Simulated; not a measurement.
Cost and result for the atomization energy of C₂H₈O₂Si (`CO[SiH2]OC`) (13 atoms, 12 bonds).

Cartesian coordinates in Å:
```
C 2.240 -0.126 0.220
O 0.930 0.205 0.611
Si -0.356 -0.807 0.552
O -1.723 0.072 0.444
C -1.991 0.959 -0.619
H 2.777 -0.631 1.030
H 2.772 0.795 -0.024
H 2.249 -0.777 -0.662
H -0.176 -1.685 -0.642
H -0.497 -1.605 1.791
H -1.342 1.839 -0.570
H -3.030 1.283 -0.538
H -1.853 0.475 -1.593
```

Total charge 0; spin multiplicity 1. All single points use the PBE0-D4/def2-TZVP geometry. It is one conformer, not always the lowest. Program: an electronic-structure code. All runs use 2 threads of an AMD EPYC 7R13 on a shared host and a share of an NVIDIA H100 80 GB. Times are those of one run each, without the atoms' runs, and a repeat can differ threefold. Electronic energies, without spin–orbit coupling; frozen cores. CCSD(T)/CBS adds CCSD(T) − MP2 in def2-TZVPP to the MP2 limit, and its time is that of the two runs behind it. T1 = 0.011. B3LYP takes the VWN-RPA correlation (the form of Gaussian; ORCA's B3LYP/G).

CCSD(T)/CBS is a level of theory with its own doubt, some kJ/mol a heavy atom from the limit and from the frozen cores, so smaller differences don't rank the functionals.

```
                             level  functions  wall time  atomization (kJ/mol)  difference from CCSD(T)/CBS  per bond
                PBE0-D4/def2-TZVPP        278       12 s                4859.6                        -39.0      -3.2
                ωB97X-V/def2-TZVPP        278       12 s                4900.1                          1.5       0.1
r2SCAN-D4/def2-TZVPP (with forces)        278       13 s                4888.1                        -10.5      -0.9
                 B2PLYP/def2-TZVPP        278       14 s                4839.3                        -59.3      -4.9
   PBE-D4/def2-TZVPP (with forces)        278       14 s                4937.3                         38.7       3.2
  ωB97M-V/def2-TZVPP (with forces)        278       14 s                4899.2                          0.6       0.1
 B3LYP-D4/def2-TZVPP (with forces)        278       15 s                4884.6                        -14.0      -1.2
                    MP2/def2-QZVPP        538       15 s                4914.2                         15.6       1.3
                CCSD(T)/def2-TZVPP        278       19 s                4773.2                       -125.4     -10.4
                 CCSD(T)/CBS(def2)          –       34 s                4898.6                          0.0       0.0
```

In def2-TZVPP, CCSD(T) changes the Hartree–Fock value by +1177.6 kJ/mol (the triples alone add +59.9 kJ/mol) and MP2 changes it by +1243.4 kJ/mol; breaking electron pairs costs correlation energy, which Hartree–Fock lacks. The D4 term adds +36.1 kJ/mol with B3LYP and +19.1 kJ/mol with PBE0; it sums over pairs of atoms, weighted by their polarisabilities, and B3LYP, whose exchange is more repulsive, gets the larger term. From PBE to PBE0 (25 % exact exchange), in def2-TZVPP and without D4, the atomization energy moves by −74.1 kJ/mol: exact exchange takes away binding that semilocal exchange gives to molecules.
